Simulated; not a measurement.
Values are calculated unless marked as measured or tabulated.
The einsteinium ion Es38+, 61 electrons, occupied as [Kr] 4d10 4f14 5s1.

Code: a radial shooting solver on a logarithmic mesh with Libxc functionals. Model: Dirac Kohn-Sham, exchange-only PBE, spin-unpolarised, spherical densities, finite nucleus; Fermi nuclear charge, rms radius 5.85 fm (estimated from 0.836 A^(1/3) + 0.57 fm).

Energy parts (hartree):
total: -33235.9417
kinetic: 42631.8050
electron-nucleus: -84529.4499
Hartree: 9155.9395
exchange: -494.2363

Orbitals (lengths in bohr, moments of r in powers of bohr):
orbital  occ.  eigenvalue (hartree)       <r^4>      <r^2>  small-component weight
1s1/2       2             -5141.568   1.315e-07  0.0002116                1.51e-01
2s1/2       2             -1026.449  0.00001710   0.003073                3.63e-02
2p1/2       2             -995.5353   9.499e-06   0.002075                3.65e-02
2p3/2       4             -791.3824  0.00002053   0.003229                2.99e-02
3s1/2       2             -299.0847   0.0006026    0.01988                1.26e-02
3p1/2       2             -284.6640   0.0005015    0.01768                1.26e-02
3p3/2       4             -236.5130   0.0008750    0.02365                1.07e-02
3d3/2       4             -213.7984   0.0005406    0.01755                1.05e-02
3d5/2       6             -204.4426   0.0006305    0.01911                1.01e-02
4s1/2       2             -111.5823     0.01130    0.08913                4.82e-03
4p1/2       2             -104.8518     0.01116    0.08763                4.73e-03
4p3/2       4             -91.46194     0.01785     0.1115                4.00e-03
4d3/2       4             -80.81201     0.01733     0.1073                3.80e-03
4d5/2       6             -78.36776     0.01953     0.1142                3.63e-03
4f5/2       6             -64.42659     0.01653    0.09986                3.31e-03
4f7/2       8             -63.72688     0.01744     0.1028                3.24e-03
5s1/2       1             -55.69860      0.1312     0.3118                2.05e-03

The highest occupied level is 5s1/2 at -1515.6 eV. Summed over all electrons, <r^2> = 4.026 bohr^2, which gives a Langevin (diamagnetic) susceptibility term of -3.19 x 10^-6 cm^3/mol. For comparison, the ionisation energy in NIST's Atomic Spectra Database is 1530 eV (theoretical). In exact Kohn-Sham theory the highest level is minus the ionisation energy, but local and semilocal functionals leave it too shallow, through self-interaction and a potential that decays too fast; potentials with the right tail come closer. The density falls to 0.001 e/bohr^3 at r = 1.11 bohr. The electron density at the nucleus is 1.119e+07 e/bohr^3.

Beside tabulated values, note that spin-unpolarised runs miss the spin-polarisation part of the exchange energy of open shells.

Run time: the calculation behind this needed 0.12 s on one thread (processor not recorded).
